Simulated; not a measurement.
Relative stability

The two ends of one reaction step of CH$_{10}$OSi$_{2}$, singlet (PBE0-D4/def2-TZVP).

A:

| atom | x (Å) | y (Å) | z (Å) |
| --- | --- | --- | --- |
| Si1 | -1.6439 | 0.1350 | -0.4340 |
| C2 | 1.6969 | -1.5702 | 0.9834 |
| H3 | -1.3921 | -1.2403 | -0.9301 |
| H4 | -2.9826 | 0.5778 | -0.9243 |
| Si5 | -0.0280 | 1.6286 | -1.2514 |
| H6 | 0.7583 | -1.2348 | 1.4243 |
| O7 | -1.6248 | 0.0202 | 1.2174 |
| H8 | 2.4332 | -0.7682 | 1.0346 |
| H9 | 1.5328 | -1.8432 | -0.0591 |
| H10 | 2.0671 | -2.4378 | 1.5292 |
| H11 | -0.2435 | 2.9806 | -0.6617 |
| H12 | 1.3514 | 1.1873 | -0.9138 |
| H13 | -0.1489 | 1.7420 | -2.7313 |
| H14 | -1.7760 | 0.8235 | 1.7169 |

B:

Si1  (-0.363, -0.732, -0.849)
C2  (0.841, -1.641, 0.258)
H3  (-0.410, -1.356, -2.204)
H4  (-1.748, -0.789, -0.300)
Si5  (0.213, 1.516, -1.170)
H6  (-0.525, 1.392, 1.893)
O7  (-0.683, 0.588, 2.396)
H8  (0.829, -1.196, 1.254)
H9  (1.856, -1.586, -0.144)
H10  (0.564, -2.694, 0.340)
H11  (0.114, 2.308, 0.093)
H12  (1.614, 1.646, -1.657)
H13  (-0.691, 2.162, -2.160)
H14  (-1.609, 0.381, 2.250)
(Å)

Computed with an electronic-structure code (basis: def2-TZVPP); correlated methods freeze the cores. B3LYP uses VWN-RPA correlation.

(1) Which structure is lower at CCSD(T), and by how much? (To be estimated.)

No T1 diagnostic of these runs exceeds 0.012.

Answers

(1) Computed: A, by 0.804 eV (electronic energy, against the other). By their contacts, A is a complex of Si₂H₆O ([OH][SiH2][SiH3]) + CH₄ and B is a complex of CH₈Si₂ ([CH3][SiH2][SiH3]) + H₂O.

All methods give the same order:

```tsv
method	E(B) − E(A) (eV)
SPW92	0.658
PBE-D4	0.708
BLYP-D4	0.831
r2SCAN-D4	0.811
B97M-V	0.828
PBE0-D4	0.732
B3LYP-D4	0.846
r2SCAN0-D4	0.808
BHLYP-D4	0.891
CAM-B3LYP-D4	0.872
wB97X-V	0.813
wB97M-V	0.791
B2PLYP	0.872
PBE-QIDH	0.784
RPA on PBE	0.823
HF	1.028
MP2	0.814
CCSD	0.831
CCSD(T)	0.804
```

Labels in which every atom is bracketed show which atoms are joined, not bond orders.

For scale, one of the runs: CCSD(T)/def2-TZVPP, 286 basis functions, launched by `dft run in.yaml --threads 8 --pin off --events-out ev --progress --plain --max-ram 19148MiB`. Time: 96 s of wall clock on 8 CPU threads of an Arm Neoverse V1; the host was shared. Peak host memory: 8.2 GiB.
